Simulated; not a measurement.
`[F][Zn][CH2]Cl` + `[AlH2][Cl]` → `Cl[CH2][AlH][Cl]` + `[F][ZnH]` at 600 K and 1 bar (formal exchange of groups at a C–Zn bond).

Isolated molecules relaxed with PBE0-D4/def2-TZVP; ΔE leaves out vibrations. CCSD(T)/CBS is the MP2 limit (def2-TZVPP, def2-QZVPP) plus CCSD(T) − MP2 in def2-TZVPP, frozen cores. This one scheme is used for every species. Scalar relativity is left out up to krypton. One conformer a species, not always the lowest. Close contacts that the SMILES don't draw, and that count in the energies: Al···Cl 2.46 Å in `Cl[CH2][AlH][Cl]`.

| species | CCSD(T)/CBS energy (Eh) | H − E (kJ/mol) | S (J/(mol·K)) |
| --- | --- | --- | --- |
| `[F][Zn][CH2]Cl` | -2377.23406 | 121.2 | 384.9 |
| `[AlH2][Cl]` | -703.04476 | 67.3 | 293.7 |
| `Cl[CH2][AlH][Cl]` | -1201.49759 | 144.0 | 400.7 |
| `[F][ZnH]` | -1878.79355 | 46.7 | 267.2 |

H − E and S are ideal-gas, rigid-rotor, harmonic terms from PBE0-D4/def2-TZVP, for one conformer and one mirror image of each species. 1 Eh = 2625.50 kJ/mol, R = 8.31446 J/(mol·K).

Problem. By hand: ΔE, ΔH, ΔS and ΔG.

Solution. ΔE = (-1201.49759) + (-1878.79355) − (-2377.23406) − (-703.04476) = -0.01232 Eh = -32.3 kJ/mol. Δ(H − E) = 144.0 + 46.7 − 121.2 − 67.3 = 2.2, so ΔH = -30.1 kJ/mol. ΔS = 400.7 + 267.2 − 384.9 − 293.7 = -10.7 J/(mol·K). ΔG = -30.1 − 600 × (-10.7)/1000 = -23.7 kJ/mol.

Problem. By hand: the equilibrium constant, and the temperature at which ΔG would vanish if ΔH and ΔS stayed fixed.

Solution. log₁₀ K = −ΔG/(RT ln 10) = 2.1. ΔG = 0 at ΔH/ΔS = 2813 K, far beyond where these terms or the molecules hold.

The number of gas molecules stays the same, so ΔS is small and ΔH decides. A doubt of 5 kJ/mol in ΔE shifts log₁₀ K by 0.4 here. Other conformers and mirror images would add mixing entropy, several J/(mol·K) or more a flexible species. These are equilibria of isolated gas molecules and say nothing of rates. Largest T1 diagnostic: 0.018 (customary marks: 0.02 for closed shells, 0.045 for open ones).

Wall-clock times of runs on species here (3 to 7 atoms): PBE0-D4/def2-TZVPP single point (4 runs), 0.5 to 3.9 s each on 2 to 4 threads; CCSD(T)/def2-QZVPP single point, 4.3 s on 4 threads; PBE0-D4/def2-TZVP relaxation (4 runs), 1.8 to 23 s each on 2 to 4 threads; MP2/def2-QZVPP single point, 20 s on 2 threads; CCSD(T)/def2-TZVPP single point (2 runs), 0.85 to 65 s each on 2 to 4 threads; PBE0-D4/def2-TZVP vibrational analysis (4 runs), 2.9 s to 1.9 min each on 2 to 4 threads. They ran on AMD EPYC 7R13 or Arm Neoverse V1. The hosts were shared with other jobs. The program was a development build.
